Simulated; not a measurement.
Reactions of CH₂BClOS, SMILES `OB(Cl)C=S`.

Computed with an electronic-structure code on PBE0-D4/def2-TZVP structures; ΔE is electronic, products minus reactants. CBS: MP2 limit from def2 TZ/QZ plus the TZ coupled-cluster correction, frozen cores. This one scheme is used for every species. DFT in def2-TZVPP. B3LYP here is the variant with VWN-RPA as its local correlation; programs differ in this. Each species was taken in one conformer, which may not be the lowest.

```tsv
reaction	PBE-D4 (kJ/mol)	B3LYP-D4 (kJ/mol)	ωB97M-V (kJ/mol)	CCSD(T)/CBS(def2) (kJ/mol)
`OB(Cl)C=S` + `C=CCCl` → `OB(Cl)CCl` + `C=CC=S`	-36	-34	-29	-28
`OB(Cl)C=S` + `O=C/C=C\O` → `O[B-]1(Cl)OC=CC=[O+]1` + `C=S`	-80	-94	-103	-99
`OB(Cl)C=S` + `CCN` → `CCNC=S` + `OBCl`	-43	-41	-33	-25
`OB(Cl)C=S` + HCl → `OB(Cl)Cl` + `C=S`	-51	-54	-57	-53
```

Largest T1 diagnostic: 0.018, for `O=C/C=C\O`.

Wall times of runs on species here: PBE0-D4/def2-TZVP vibrational analysis (11 runs), 1.5 s to 3.5 min each. They ran on 2 to 8 threads of various AMD EPYC and Arm Neoverse processors (where recorded). Some shared hosts; development build.
